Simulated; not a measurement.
Candidate structures and what became of them. [GeHF4]−. Multiplicity 1 throughout.

Calculation: B3LYP (VWN5)/def2-TZVPD, restricted.

```json
[
 {"": "A", "start": "square pyramidal, F at the apex, trans F/F, F/H", "first stationary point": "minimum", "final structure": "same bonds, trigonal bipyramidal, trans F/F", "point group": "C2v", "ΔE (kcal/mol)": "0.0"},
 {"": "B", "start": "trigonal bipyramidal, trans F/F", "first stationary point": "minimum", "final structure": "same bonds, trigonal bipyramidal, trans F/F", "point group": "C2v", "ΔE (kcal/mol)": "0.0"},
 {"": "C", "start": "square pyramidal, H at the apex, trans F/F, F/F", "first stationary point": "first-order saddle (C4v; square pyramidal, H at the apex, trans F/F, F/F; against the end: sorted bond angles differing by up to 36°)", "final structure": "same bonds, trigonal bipyramidal, trans F/F", "point group": "C2v", "ΔE (kcal/mol)": "0.0"},
 {"": "D", "start": "pentagonal planar", "first stationary point": "saddle of order 3 (C2v; still pentagonal planar; against the end: F–Ge 1.79/2.09 against 1.77/1.83 Å; sorted bond angles differing by up to 42°)", "final structure": "same bonds, trigonal bipyramidal, trans F/F", "point group": "C2v", "ΔE (kcal/mol)": "0.0"},
 {"": "E", "start": "trigonal bipyramidal, trans F/H", "first stationary point": "minimum", "final structure": "same bonds, trigonal bipyramidal, trans F/H; against A: sorted bond angles differing by up to 59°", "point group": "C3v", "ΔE (kcal/mol)": "3.6"},
 {"": "F", "start": "pentagonal planar", "first stationary point": "saddle of order 3 (C2v; still pentagonal planar; against the end: F–Ge 1.79/2.09 against 1.77/1.83 Å; sorted bond angles differing by up to 42°)", "final structure": "same bonds, trigonal bipyramidal, trans F/F", "point group": "C2v", "ΔE (kcal/mol)": "0.0"}
]
```

A symmetric start tends to keep its symmetry and may stop on a saddle point; such points were followed down their imaginary modes. ΔE is the electronic energy of the final structure above the lowest one found. Bonds are judged by distance (1.2 times the sum of covalent radii, 1.32 for bridging hydrogen, 1.5 where pieces are held stiffly; atoms across a flat four-ring of two O, N, S or halogen bridges, and doubly bridged s-block atoms, are not joined). An optimiser finds the nearest stationary point, so a lower structure may exist.
